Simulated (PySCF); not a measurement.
C₃H₇O, doublet, geometry from GFN2-xTB; PySCF with MP2/STO-3G.

This input is right and runs as meant.

Input for PySCF:
```python
from pyscf import gto, scf, mp

mol = gto.M(
    atom='''
C 
C  1 1.473571
C  2 1.550016 1 110.786492
O  2 1.409103 1 113.199279 3 125.122283
H  1 1.072201 2 120.816556 4 10.496953
H  1 1.071079 5 119.232529 2 -178.231109
H  2 1.101765 4 104.510987 1 -119.989178
H  3 1.086841 2 109.403484 7 -60.110652
H  3 1.088324 8 109.025047 2 120.311326
H  3 1.085572 8 109.360545 9 119.031448
H  4 0.963984 2 108.552522 7 -174.765075
''',
    basis='sto-3g',
    spin=1,
    verbose=4,
)

mf = scf.UHF(mol)
mf.kernel()

pt = mp.MP2(mf)
pt.kernel()
print('E(MP2) = %.10f' % pt.e_tot)
```

It converges to -190.23699 Eh.

Edit:
```diff
 mf = scf.UHF(mol)
-mf.kernel()
+mf.kernel
+print('E =', mf.e_tot)
```

Question: What happens when this is run?

Answer: mf.kernel was named but not called. The script prints E = 0, as no SCF has run by then; the correlated step runs the SCF itself and ends at -190.23699 Eh, so the printed SCF energy alone is wrong.

Edit:
```diff
 ''',
-    basis='sto-3g',
+    basis='sot-3g',
     spin=1,
```

Question: What does the program do after this edit?

Answer: The basis name is misspelt as sot-3g. The program stops before any SCF cycle: `pyscf.lib.exceptions.BasisNotFoundError: sot-3g`.

Edit:
```diff
 C  1 1.473571
-C  2 1.550016 1 110.786492
+C  2 1.550016 1 1.933589
 O  2 1.409103 1 113.199279 3 125.122283
```

Question: What happens when this is run?

Answer: The angle in row 3 of the Z-matrix is in radians. The run ends without an error, but with the wrong result: -47.39928 Eh against -190.23699 Eh for the correct input (142.84 Eh). Signs: nuclear repulsion 338.99 Eh in place of 127.01 Eh; <S^2> 0.76 in place of 0.77; MP2 correlation energy -0.1572 Eh in place of -0.1706 Eh.

Edit:
```diff
     basis='sto-3g',
-    spin=1,
 )
```

Question: What happens when this is run?

Answer: spin was left out for an open shell. The program stops before any SCF cycle: `RuntimeError: Electron number 33 and spin 0 are not consistent`.
